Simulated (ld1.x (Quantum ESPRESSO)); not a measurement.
## revPBE TM dataset for thorium, scalar-relativistic all-electron reference.

Th (Z = 90), norm-conserving Troullier–Martins (Kleinman–Bylander form), made with ld1.x (Quantum ESPRESSO) 7.5 (revPBE, scalar-relativistic). Core [Xe] 4f14 5d10, reference 5f0 6s2 6p6 6d2 7s1.5 7p0.5. Waves: 6s (bound): rc 2.10 bohr; 6p (bound): rc 2.75 bohr; 6d (bound): rc 3.05 bohr; 5f (bound, empty): rc 1.65 bohr. Local part: all-electron potential smoothed inside 2.80 bohr (lloc = -2). Core correction: a·sin(br)/r model core inside 1.70 bohr.

Occupied shells without a wave of their own: 7p, 7s. They enter only through the test configuration that unscreens the potential, and ld1.x also counts them in the model core charge.

All-electron outer shells of the reference configuration (revPBE, scalar-relativistic, ld1.x):

```
shell  level (eV)  outermost node (bohr)  outermost maximum (bohr)
   5p     -191.24                   0.42                      0.73
   5d      -91.56                   0.44                      0.83
   6s      -46.53                   0.81                      1.42
   6p      -23.98                   0.93                      1.67
   7s       -4.78                   1.82                      3.49
   5f       -4.44                   0.46                      1.15
   6d       -3.58                   1.12                      2.40
   7p       -1.53                   2.27                      4.83
```

Calculated quality:

| Quantity | Value |
| --- | --- |
| Cutoffs needed | 35 Ry and 55 Ry (the cutoffs (Ry, on a coarse ladder) from which the occupation-weighted sum of valence levels, in a spherical-Bessel basis at the reference potential, stays within 10 and 1 mRy of its value at 400 Ry) The cutoffs count occupied waves only; the empty 5f level needs 80 Ry at the loose tolerance. |
| Ghost test | no extra level below or beside the all-electron valence levels (s, p, d, f tested) (spherical-Bessel basis up to 400 Ry, 20 bohr box) |
| Largest excitation error | -3800 meV (all-electron minus pseudo) for 5f0 6s2 6p6 6d0 7s0 7p0, out of 7 test configurations |

The potential misses its own reference levels by up to 0.6 eV. ld1.x takes every shell without a wave as core, so the model core holds the 7p, 7s electrons as well and exchange and correlation see them twice. This cancels in the reference configuration, but the file is broken for other ones, and its errors say nothing about a proper core correction.

Generation and tests took about 2.6 s on one core of a shared server CPU.
